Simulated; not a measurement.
U, 92 electrons, occupied as [Rn] 5f3 6d1 7s2 (the NIST ground configuration). Method: Dirac Kohn-Sham, SOGGA, spin-unpolarised, spherical densities, point nucleus; open shells fill j = l - 1/2 first; computed with a radial shooting solver on a logarithmic mesh with Libxc functionals.

Spin-orbit splittings of the eigenvalues, e(l+1/2) - e(l-1/2), with zeta = 2 splitting/(2l+1) and mean radii in bohr:

| shell | occ. | splitting (eV) | zeta (eV) | <r> j=l-1/2 | <r> j=l+1/2 |
|---|---|---|---|---|---|
| 2p | 6 | 3828 | 2552 | 0.04577 | 0.05600 |
| 3p | 6 | 882.0 | 588.0 | 0.1383 | 0.1567 |
| 3d | 10 | 178.9 | 71.55 | 0.1351 | 0.1405 |
| 4p | 6 | 230.0 | 153.3 | 0.3184 | 0.3550 |
| 4d | 10 | 42.28 | 16.91 | 0.3517 | 0.3627 |
| 4f | 14 | 11.01 | 3.146 | 0.3521 | 0.3575 |
| 5p | 6 | 54.45 | 36.30 | 0.6949 | 0.7743 |
| 5d | 10 | 8.060 | 3.224 | 0.8686 | 0.8969 |
| 5f | 3 | 0.8191 | 0.2340 | 1.491 | 1.550 |
| 6p | 6 | 8.849 | 5.899 | 1.653 | 1.897 |
| 6d | 1 | 0.4815 | 0.1926 | 3.186 | 3.418 |
| 7p | 0 | 0.5696 | 0.3797 | 5.421 | 6.420 |

Cost: the run behind this took 0.33 s (wall time) on one thread (processor not recorded).
